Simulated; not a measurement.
Geometry (Å), basis cc-pwCVTZ:
```xyz
5

C     -1.04782     0.10932    -0.37262
Si     0.55917    -0.05617     0.25288
H     -1.75364    -0.72226    -0.31024
H     -1.53931     1.08500    -0.38272
H      1.75141    -0.23224    -0.61163
```

Output of a run of the program:

```
WARN dft: RAYON_NUM_THREADS=1 ignored (pool sized by the plan → 1); use --threads N
Functional definition: HF
integrals: 0.31 GiB planned
823 factors; integrals over basis functions are off by at most 1.2e-3 eV
mean field: 0.32 GiB planned
mean field evaluation 1: about -8921.2804 eV, gradient 5.4e1 eV
mean field evaluation 2: about -8921.2812 eV, gradient 5.4e1 eV
mean field evaluation 4: about -8929.9492 eV, gradient 4.8e0 eV
mean field evaluation 8: about -8930.2200 eV, gradient 5.2e-1 eV
mean field evaluation 16: about -8929.9503 eV, gradient 4.8e0 eV
mean field evaluation 32: about -8930.2231 eV, gradient 9.0e-6 eV
mean field -8930.22314537 eV, -328.1796474696 hartree, gradient 9.0e-6 eV, S^2 0.000000; 2 other end points of the search recorded, 0 dependent functions left out; unrestricted orbitals would lower it
1 core orbitals not correlated
reference -8930.22314537 eV, -328.1796474696 hartree; 10, 10 occupied and 133, 133 virtual orbitals, 823 factors
second order -15.14222623 eV of doubles, -0.00000000 eV of singles
coupled cluster: 0.67 GiB planned
cycle   1  -15.62502135 eV  change   -4.8e-1 eV  update   1.1e-1
cycle   2  -15.97467356 eV  change   -3.5e-1 eV  update   4.1e-2
cycle   3  -16.10927209 eV  change   -1.3e-1 eV  update   3.0e-2
cycle   4  -16.09313872 eV  change    1.6e-2 eV  update   9.8e-3
cycle   5  -16.09334830 eV  change   -2.1e-4 eV  update   4.8e-3
cycle   6  -16.09520292 eV  change   -1.9e-3 eV  update   1.8e-3
cycle   7  -16.09465708 eV  change    5.5e-4 eV  update   6.3e-4
cycle   8  -16.09476347 eV  change   -1.1e-4 eV  update   2.7e-4
cycle   9  -16.09479480 eV  change   -3.1e-5 eV  update   1.0e-4
cycle  10  -16.09474763 eV  change    4.7e-5 eV  update   4.2e-5
cycle  11  -16.09477834 eV  change   -3.1e-5 eV  update   1.5e-5
cycle  12  -16.09477653 eV  change    1.8e-6 eV  update   5.8e-6
coupled cluster: 0.68 GiB planned
perturbative correction -0.51553974 eV, -0.0189457360 hartree
Total energy: -8946.83346164 eV, -328.7900653336 hartree
```

Problem. Write an input that produces this run.

Solution. Several could match; the one computed here: 
```yaml
crystal:
  periodic: [false, false, false]
  atoms:
    - {symbol: C, position_ang: [-1.04781679, 0.10932284, -0.37262433]}
    - {symbol: Si, position_ang: [0.55917462, -0.05617424, 0.25288161]}
    - {symbol: H, position_ang: [-1.75364330, -0.72226473, -0.31024367]}
    - {symbol: H, position_ang: [-1.53931018, 1.08500344, -0.38271922]}
    - {symbol: H, position_ang: [1.75140953, -0.23223646, -0.61163372]}
basis:
  gaussian:
    orbitals: cc-pwCVTZ.json
total_charge: 1
magnetization: {spin_polarized: false}
correlation: {method: ccsd_t, frozen_orbitals: {C: 0, H: 0, Si: 1}}
``` A basis named .json is the Basis Set Exchange file of that set.

Keys are those of the program.
